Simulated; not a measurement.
Program: an electronic-structure code.

The input (input.yaml):

```yaml
crystal:
  periodic: [false, false, false]
  atoms:
    - { symbol: Ge, position_ang: [0.0, 0.0, 0.0] }
    - { symbol: O, position_ang: [0.0, 0.0, 2.12] }
    - { symbol: H, position_ang: [-0.9095, -0.2814, 2.4571] }
    - { symbol: H, position_ang: [1.4616, 0.0, -0.5162] }
    - { symbol: H, position_ang: [-0.73, 1.2648, -0.5162] }
    - { symbol: H, position_ang: [-0.73, -1.2648, -0.5162] }
    - { symbol: O, position_ang: [1.0804, -1.6406, 0.6527] }
    - { symbol: Si, position_ang: [0.5103, -3.2207, 0.6807] }
    - { symbol: H, position_ang: [1.2225, -4.0135, -0.3172] }
    - { symbol: H, position_ang: [0.7305, -3.7948, 2.0049] }
    - { symbol: H, position_ang: [-0.9181, -3.2289, 0.3788] }
    - { symbol: H, position_ang: [0.6833, -1.0376, 1.7535] }
basis:
  gaussian: { orbitals: def2-SVP }
hamiltonian:
  xc: pbe
  dispersion: d4
neb:
  order_check: false
  images: 7
  f_tol: 0.03
  max_iterations: 60
  final_atoms:
    - { symbol: Ge, position_ang: [0.0, 0.0, 0.0] }
    - { symbol: O, position_ang: [0.0, 0.0, 2.12] }
    - { symbol: H, position_ang: [-0.9095, -0.2814, 2.4571] }
    - { symbol: H, position_ang: [1.4616, 0.0, -0.5162] }
    - { symbol: H, position_ang: [-0.73, 1.2648, -0.5162] }
    - { symbol: H, position_ang: [-0.73, -1.2648, -0.5162] }
    - { symbol: O, position_ang: [1.0804, -1.6406, 0.6527] }
    - { symbol: Si, position_ang: [0.5103, -3.2207, 0.6807] }
    - { symbol: H, position_ang: [1.2225, -4.0135, -0.3172] }
    - { symbol: H, position_ang: [0.7305, -3.7948, 2.0049] }
    - { symbol: H, position_ang: [-0.9181, -3.2289, 0.3788] }
    - { symbol: H, position_ang: [0.6833, -1.0376, 1.7535] }
  initial_path:
    images:
      - { positions_ang: [[0.0, 0.0, 0.0], [0.0, 0.0, 2.12], [-0.9095, -0.2814, 2.4571], [1.4616, 0.0, -0.5162], [-0.73, 1.2648, -0.5162], [-0.73, -1.2648, -0.5162], [1.0804, -1.6406, 0.6527], [0.5103, -3.2207, 0.6807], [1.2225, -4.0135, -0.3172], [0.7305, -3.7948, 2.0049], [-0.9181, -3.2289, 0.3788], [0.6833, -1.0376, 1.7535]] }
      - { positions_ang: [[0.0, 0.0, 0.0], [0.0, 0.0, 2.12], [-0.9095, -0.2814, 2.4571], [1.4616, 0.0, -0.5162], [-0.73, 1.2648, -0.5162], [-0.73, -1.2648, -0.5162], [1.0804, -1.6406, 0.6527], [0.5103, -3.2207, 0.6807], [1.2225, -4.0135, -0.3172], [0.7305, -3.7948, 2.0049], [-0.9181, -3.2289, 0.3788], [0.6833, -1.0376, 1.7535]] }
      - { positions_ang: [[0.0, 0.0, 0.0], [0.0, 0.0, 2.12], [-0.9095, -0.2814, 2.4571], [1.4616, 0.0, -0.5162], [-0.73, 1.2648, -0.5162], [-0.73, -1.2648, -0.5162], [1.0804, -1.6406, 0.6527], [0.5103, -3.2207, 0.6807], [1.2225, -4.0135, -0.3172], [0.7305, -3.7948, 2.0049], [-0.9181, -3.2289, 0.3788], [0.6833, -1.0376, 1.7535]] }
      - { positions_ang: [[0.0, 0.0, 0.0], [0.0, 0.0, 2.12], [-0.9095, -0.2814, 2.4571], [1.4616, 0.0, -0.5162], [-0.73, 1.2648, -0.5162], [-0.73, -1.2648, -0.5162], [1.0804, -1.6406, 0.6527], [0.5103, -3.2207, 0.6807], [1.2225, -4.0135, -0.3172], [0.7305, -3.7948, 2.0049], [-0.9181, -3.2289, 0.3788], [0.6833, -1.0376, 1.7535]] }
      - { positions_ang: [[0.0, 0.0, 0.0], [0.0, 0.0, 2.12], [-0.9095, -0.2814, 2.4571], [1.4616, 0.0, -0.5162], [-0.73, 1.2648, -0.5162], [-0.73, -1.2648, -0.5162], [1.0804, -1.6406, 0.6527], [0.5103, -3.2207, 0.6807], [1.2225, -4.0135, -0.3172], [0.7305, -3.7948, 2.0049], [-0.9181, -3.2289, 0.3788], [0.6833, -1.0376, 1.7535]] }
      - { positions_ang: [[0.0, 0.0, 0.0], [0.0, 0.0, 2.12], [-0.9095, -0.2814, 2.4571], [1.4616, 0.0, -0.5162], [-0.73, 1.2648, -0.5162], [-0.73, -1.2648, -0.5162], [1.0804, -1.6406, 0.6527], [0.5103, -3.2207, 0.6807], [1.2225, -4.0135, -0.3172], [0.7305, -3.7948, 2.0049], [-0.9181, -3.2289, 0.3788], [0.6833, -1.0376, 1.7535]] }
      - { positions_ang: [[0.0, 0.0, 0.0], [0.0, 0.0, 2.12], [-0.9095, -0.2814, 2.4571], [1.4616, 0.0, -0.5162], [-0.73, 1.2648, -0.5162], [-0.73, -1.2648, -0.5162], [1.0804, -1.6406, 0.6527], [0.5103, -3.2207, 0.6807], [1.2225, -4.0135, -0.3172], [0.7305, -3.7948, 2.0049], [-0.9181, -3.2289, 0.3788], [0.6833, -1.0376, 1.7535]] }
      - { positions_ang: [[0.0, 0.0, 0.0], [0.0, 0.0, 2.12], [-0.9095, -0.2814, 2.4571], [1.4616, 0.0, -0.5162], [-0.73, 1.2648, -0.5162], [-0.73, -1.2648, -0.5162], [1.0804, -1.6406, 0.6527], [0.5103, -3.2207, 0.6807], [1.2225, -4.0135, -0.3172], [0.7305, -3.7948, 2.0049], [-0.9181, -3.2289, 0.3788], [0.6833, -1.0376, 1.7535]] }
      - { positions_ang: [[0.0, 0.0, 0.0], [0.0, 0.0, 2.12], [-0.9095, -0.2814, 2.4571], [1.4616, 0.0, -0.5162], [-0.73, 1.2648, -0.5162], [-0.73, -1.2648, -0.5162], [1.0804, -1.6406, 0.6527], [0.5103, -3.2207, 0.6807], [1.2225, -4.0135, -0.3172], [0.7305, -3.7948, 2.0049], [-0.9181, -3.2289, 0.3788], [0.6833, -1.0376, 1.7535]] }
```

Command:

```bash
$ dft run input.yaml --threads 4 --pin off --max-ram 5120MiB --backend cpu --events-out ev --progress --plain --runs-dir out
```

Q: What happens?

A: The input was rejected before any iteration.

```
Error: invalid value for `neb.final_atoms`: is identical to crystal.atoms — the two endpoints must differ for a path to exist
```
